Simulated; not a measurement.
Isolated molecules relaxed with PBE0-D4/def2-TZVP; ΔE leaves out vibrations. CBS: MP2 limit from def2 TZ/QZ plus the TZ coupled-cluster correction, frozen cores. This one scheme is used for every species. Functionals use def2-TZVPP. B3LYP here is the variant with VWN-RPA as its local correlation; programs differ in this. HSE06 is defined as in plane-wave codes. For Br outer-core shells are correlated without core-valence functions, which leaves a few kJ/mol of doubt a bond. Scalar relativity is left out up to krypton. Each species was taken in one conformer, which may not be the lowest.

Consider the ligand exchange at a Zn–O bond: `C[O][Zn][F]` + HBr → `[F][Zn][Br]` + CH₃OH.

```tsv
level	ΔE (eV)
HSE06-D4	-1.29
PBE-QIDH	-1.30
revPBE	-1.18
B3LYP	-1.21
r2SCAN0	-1.32
CCSD(T)/def2-SVP	-1.15
MP2/def2-TZVPP	-1.16
SCS-MP2/def2-TZVPP	-1.16
```

Task: What does CCSD(T)/CBS give? (Best estimate.)

Result: The calculation gave: -1.27 eV. The listed levels differ from it by -0.02, -0.03, 0.09, 0.06, -0.05, 0.12, 0.11, 0.11 eV.

Largest T1 diagnostic among the species: 0.017.

From PBE to PBE0 (25 % exact exchange), in def2-TZVPP and without D4, ΔE moves by −0.13 eV. At CCSD(T), def2-SVP lies +0.12 eV from the extrapolated value and def2-TZVPP +0.10 eV.

Wall times of runs on species here (2 to 6 atoms): CCSD(T)/def2-SVP single point (2 runs), 0.45 to 0.55 s each on 2 threads; PBE0-D4/def2-TZVP vibrational analysis (3 runs), 3.5 to 29 s each on 2 to 4 threads. They ran on AMD EPYC 7R13 or Arm Neoverse V1 (where recorded). Some hosts were shared with other jobs. The program was a development build.
